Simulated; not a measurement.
`C#CO[CH2][AlH][CH3]` + `NC[SiH3]` → `[CH3][AlH][NH]C[SiH3]` + `C#COC`  (ligand exchange at the Al–C bond)

Gas-phase electronic energies from the program, PBE0-D4/def2-TZVP geometries. CCSD(T)/CBS adds triple-zeta CCSD(T) − MP2 to the extrapolated MP2 energy (def2 sets, frozen cores). This one scheme is used for every species. DFT in def2-TZVPP. B3LYP here is the variant with VWN-RPA as its local correlation; programs differ in this. Each species was taken in one conformer, which may not be the lowest.

`C#CO[CH2][AlH][CH3]`:

```xyz
13

C     2.035    0.015    0.098
C     1.461    0.469    1.068
O     0.685    0.849    1.999
C    -0.645    0.216    1.644
Al   -0.227   -0.725   -0.130
C    -0.839    0.153   -1.768
H     2.730   -0.293   -0.648
H    -0.890   -0.413    2.501
H    -1.345    1.052    1.610
H    -0.040   -2.304   -0.057
H    -0.728    1.240   -1.722
H    -0.298   -0.200   -2.651
H    -1.900   -0.059   -1.944
```

`NC[SiH3]`:

Cartesian coordinates in Å:
```
N 1.293 -0.787 0.018
C 0.022 -0.377 0.603
Si -0.766 0.977 -0.443
H 1.154 -1.187 -0.902
H 1.748 -1.493 0.583
H 0.212 0.053 1.593
H -0.705 -1.191 0.757
H -0.899 0.500 -1.849
H 0.065 2.208 -0.437
H -2.124 1.297 0.077
```

`[CH3][AlH][NH]C[SiH3]`:

Z-matrix (Å, degrees):
```
C
Al 1 1.949
H 1 1.095 2 111.0
H 1 1.093 2 112.6 3 -120.7
H 1 1.095 2 111.1 3 118.3
N 2 1.776 1 119.6 3 119.7
H 2 1.588 1 125.0 3 -60.1
C 6 1.455 2 128.2 1 -177.7
H 6 1.010 2 120.0 1 -0.8
Si 8 1.887 6 111.2 2 115.2
H 8 1.096 6 109.2 2 -4.2
H 8 1.099 6 112.1 2 -120.9
H 10 1.490 8 108.9 6 55.1
H 10 1.491 8 112.2 6 175.3
H 10 1.488 8 109.7 6 -63.3
```

`C#COC`:

Cartesian coordinates in Å:
```
C -1.291 0.142 1.632
C -0.764 0.419 0.590
O -0.216 0.742 -0.533
C 0.819 -0.146 -0.972
H -1.766 -0.091 2.553
H 1.627 -0.170 -0.238
H 1.178 0.254 -1.917
H 0.413 -1.150 -1.114
```

```json
{"level": "B3LYP-D4", "ΔE (kJ/mol)": "-92.5", "difference from CCSD(T)/CBS": "-9.1"}
{"level": "ωB97X-V", "ΔE (kJ/mol)": "-79.9", "difference from CCSD(T)/CBS": "3.5"}
{"level": "ωB97M-V", "ΔE (kJ/mol)": "-78.8", "difference from CCSD(T)/CBS": "4.6"}
{"level": "PBE", "ΔE (kJ/mol)": "-77.2", "difference from CCSD(T)/CBS": "6.2"}
{"level": "r2SCAN", "ΔE (kJ/mol)": "-77.2", "difference from CCSD(T)/CBS": "6.2"}
{"level": "B3LYP", "ΔE (kJ/mol)": "-96.8", "difference from CCSD(T)/CBS": "-13.4"}
{"level": "HF/def2-TZVPP", "ΔE (kJ/mol)": "-106.6", "difference from CCSD(T)/CBS": "-23.2"}
{"level": "SCS-MP2/def2-TZVPP", "ΔE (kJ/mol)": "-90.5", "difference from CCSD(T)/CBS": "-7.1"}
{"level": "CCSD/def2-TZVPP", "ΔE (kJ/mol)": "-89.4", "difference from CCSD(T)/CBS": "-6.0"}
{"level": "CCSD(T)/def2-TZVPP", "ΔE (kJ/mol)": "-84.2", "difference from CCSD(T)/CBS": "-0.8"}
{"level": "HF/def2-QZVPP", "ΔE (kJ/mol)": "-106.9", "difference from CCSD(T)/CBS": "-23.5"}
{"level": "MP2/def2-QZVPP", "ΔE (kJ/mol)": "-86.0", "difference from CCSD(T)/CBS": "-2.6"}
{"level": "SCS-MP2/def2-QZVPP", "ΔE (kJ/mol)": "-90.4", "difference from CCSD(T)/CBS": "-7.0"}
{"level": "HF/CBS(def2)", "ΔE (kJ/mol)": "-107.0", "difference from CCSD(T)/CBS": "-23.6"}
{"level": "MP2/CBS(def2)", "ΔE (kJ/mol)": "-85.5", "difference from CCSD(T)/CBS": "-2.1"}
{"level": "CCSD/CBS(def2)", "ΔE (kJ/mol)": "-88.6", "difference from CCSD(T)/CBS": "-5.2"}
{"level": "CCSD(T)/CBS", "ΔE (kJ/mol)": "-83.4", "difference from CCSD(T)/CBS": "0"}
```

Largest T1 diagnostic among the species: 0.013.

The D4 term adds +4.2 kJ/mol with B3LYP and +2.1 kJ/mol with PBE0; it sums over pairs of atoms, weighted by their polarisabilities, and B3LYP, whose exchange is more repulsive, gets the larger term. In def2-TZVPP, CCSD(T) changes the Hartree–Fock value by +22.3 kJ/mol (the triples alone add +5.2 kJ/mol) and MP2 changes it by +20.3 kJ/mol.

CCSD(T)/CBS has its own doubt, a few kJ/mol and more with outer-core shells, so smaller differences from it don't rank the levels.

Wall-clock times of runs on species here (8 to 15 atoms): PBE0-D4/def2-TZVPP single point (4 runs), 1.9 to 4.7 s each on 2 to 4 threads; B97M-V/def2-TZVPP single point (3 runs), 5.5 to 8.5 s each on 2 to 4 threads; wB97M-V/def2-TZVPP single point (4 runs), 8 to 18 s each on 2 to 4 threads; MP2/def2-QZVPP single point (3 runs), 14 to 40 s each on 2 to 4 threads; CCSD(T)/def2-QZVPP single point, 71 s on one NVIDIA H100 GPU, with 2 threads; CCSD(T)/def2-TZVPP single point (4 runs), 38 s to 17 min each on 2 to 4 threads. They ran on various Arm Neoverse and Intel Xeon processors (where recorded). Some hosts and some GPUs were shared with other jobs. The program was a development build.
